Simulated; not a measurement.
Problem. The mean radii <r> (bohr) of the occupied orbitals of an atom or ion are listed with their occupations. All-electron calculation, non-relativistic Kohn-Sham, TPSS, spin-polarised, spherical densities, point nucleus; meta-GGA in the generalised Kohn-Sham scheme. Program: a radial shooting solver on a logarithmic mesh with Libxc functionals.

orbital  occ.      <r>
1s down     1  0.01425
1s up       1  0.01425
2s up       1  0.05932
2s down     1  0.05932
2p up       3  0.04995
2p down     3  0.04995
3s up       1   0.1461
3s down     1   0.1461
3p up       3   0.1381
3p down     3   0.1381
3d up       5   0.1190
3d down     5   0.1190
4s up       1   0.3039
4s down     1   0.3039
4p up       3   0.3013
4p down     3   0.3013
4d up       5   0.2933
4d down     5   0.2933
4f up       7   0.2727
4f down     7   0.2727
5s up       1   0.6046
5s down     1   0.6047
5p up       3   0.6222
5p down     3   0.6222
5d up       5   0.6666
5d down     5   0.6665
6s up       1    1.309
6s down     1    1.306
5f up       7   0.8112
5f down     7   0.8096
6p up       3    1.424
6p down     3    1.420
6d up       1    1.768

Name the element and its charge. Open shells, if any, are filled with parallel spins first.

Solution. Z = 106, seaborgium, charge +5: Sg5+ in [Rn] 5f14 6d1. The 1s radius gives Z: for a bare nucleus <r> = 1.5/Z, 0.01415 bohr for Z = 106, and screening makes it slightly larger (0.01425 here). The occupations add up to 101, and the charge is Z minus that.

The run behind this took 2.9 s of wall time on one thread (processor not recorded).
